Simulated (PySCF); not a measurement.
Compound: BEt2(OMe), C5H13BO.
InChI=1S/C5H13BO/c1-4-6(5-2)7-3/h4-5H2,1-3H3

The closed-shell ground state was solved at several levels (PySCF, density fitting, gas phase, non-relativistic). The structure is a single PBE0-D3(BJ)/def2-SVP conformer in the gas phase; no vibrational or solvent corrections.

```
         level  basis functions  HOMO (eV)  LUMO (eV)  gap (eV)  dipole (D)
  KT2/pcSseg-1              184      -6.34      -0.59      5.75        1.41
 PBE0/pcSseg-1              184      -7.62       0.49      8.11        1.48
PBE0/def2-SVPD              247      -7.63       0.37      8.00        1.32
```

Question: What might B3LYP/pcJ-1 (319 basis functions) give for the same quantities?

Answer: HOMO -7.42 eV, LUMO 0.26 eV, gap 7.68 eV, dipole 1.48 D.

Question: Over all these levels, which gives the widest orbital gap and which the narrowest?

Answer: PBE0/pcSseg-1 (global hybrid, 25 % exact exchange) has the widest, 8.11 eV, and KT2/pcSseg-1 (GGA) the narrowest, 5.75 eV. The two share the basis. From the narrowest to the widest the HOMO moves by -1.28 eV and the LUMO by +1.08 eV.

Question: How far do the dipole and the HOMO energy spread over the levels?

Answer: The dipole runs from 1.32 to 1.48 D (mean 1.42 D) and the HOMO from -7.63 to -6.34 eV.

Wall time of the runs with 20 atoms in the input: PBE0/pcSseg-1 NMR shielding, 32 s; KT2/pcSseg-1 NMR shielding, 36 s; TDDFT PBE0/def2-SVPD, 60 s; B3LYP/pcJ-1 indirect spin-spin coupling, 96 s. They ran on one thread of Arm Neoverse V1. The times give a sense of scale, and aren't a controlled comparison. The hosts were shared with other jobs.
